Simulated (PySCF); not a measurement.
Job file and geometry (Å, from GFN2-xTB) of an NMR shielding run on `C1[NH][AlH][NH][SiH2]1`, CH7AlN2Si, PySCF, GIAO PBE0/pcSseg-1 NMR shielding, non-relativistic, gas phase; density fitting, a coarse starting grid and PySCF grid level 2 are the driver's defaults:

```
$ OMP_NUM_THREADS=1 python probes_run.py task.json out

{"job": {"kind": "nmr", "xc": "PBE0", "basis": "pcSseg-1"}, "charge": 0, "multiplicity": 1}
C     -0.555933    -1.149452    -0.109954
N     -1.486415    -0.013332    -0.156443
Al    -0.727312     1.588531    -0.005618
N      1.027177     1.206834     0.158216
Si     1.241059    -0.519303     0.104820
H     -0.818940    -1.822109     0.714609
H     -0.636010    -1.743663    -1.027425
H     -2.442183    -0.325541    -0.274892
H     -1.366623     2.960801    -0.009606
H      1.860497     1.765490     0.262080
H      1.828011    -1.027387     1.354409
H      2.077871    -0.921555    -1.036223
```

Task: Write the output of this run.

Result: 
```
coarse grid: 10800 points
cycle   1  E = -683.2577860779  dE =  3.837e-01  |g| = 6.311e-01  |ddm| = 3.197e+00
cycle   2  E = -683.1312832543  dE =  1.265e-01  |g| = 9.710e-01  |ddm| = 1.233e+00
cycle   3  E = -683.3462665876  dE = -2.150e-01  |g| = 5.167e-02  |ddm| = 8.256e-01
cycle   4  E = -683.3468250697  dE = -5.585e-04  |g| = 1.935e-02  |ddm| = 5.684e-02
cycle   5  E = -683.3469004821  dE = -7.541e-05  |g| = 7.511e-03  |ddm| = 2.003e-02
cycle   6  E = -683.3469141612  dE = -1.368e-05  |g| = 1.335e-03  |ddm| = 6.805e-03
cycle   7  E = -683.3469144786  dE = -3.174e-07  |g| = 6.256e-04  |ddm| = 1.379e-03
final grid: 94616 points
cycle   8  E = -683.3693665493  dE = -1.230e-05  |g| = 7.294e-03  |ddm| = 1.517e-02
cycle   9  E = -683.3693525637  dE =  1.399e-05  |g| = 1.079e-02  |ddm| = 1.369e-02
cycle  10  E = -683.3693786084  dE = -2.604e-05  |g| = 6.979e-04  |ddm| = 8.216e-03
cycle  11  E = -683.3693787049  dE = -9.648e-08  |g| = 2.182e-04  |ddm| = 6.337e-04
cycle  12  E = -683.3693787157  dE = -1.082e-08  |g| = 4.186e-05  |ddm| = 1.925e-04
cycle  13  E = -683.3693787159  dE = -1.908e-10  |g| = 3.013e-05  |ddm| = 5.081e-05
converged SCF energy = -683.3693787159

GIAO shielding tensors (ppm)
atom      isotropic    diamagn.    paramagn.     s11        s22        s33       span
  0 C      157.340     247.841     -90.501    134.462    145.043    192.515     58.053
  1 N      228.580     319.024     -90.444    193.151    225.915    266.673     73.521
  2 Al     391.217     797.608    -406.391    356.285    369.328    448.037     91.753
  3 N      247.310     321.866     -74.557    204.044    254.782    283.103     79.059
  4 Si     377.812     878.901    -501.089    352.067    352.958    428.412     76.345
  5 H       28.654      29.888      -1.235     23.525     26.775     35.661     12.135
  6 H       28.658      29.898      -1.241     23.538     26.774     35.661     12.123
  7 H       30.203      31.556      -1.353     21.784     28.573     40.251     18.467
  8 H       27.461      29.132      -1.670     23.875     24.319     34.189     10.313
  9 H       31.161      30.706       0.455     23.877     26.934     42.671     18.793
 10 H       26.533      28.794      -2.261     23.262     24.042     32.296      9.034
 11 H       26.532      28.798      -2.266     23.265     24.041     32.291      9.026
```

Size and cost of the density-fitted run: 134 basis functions, 23 s wall time on 1 thread of an Arm Neoverse N1, shared host; peak memory 0.65 GiB.
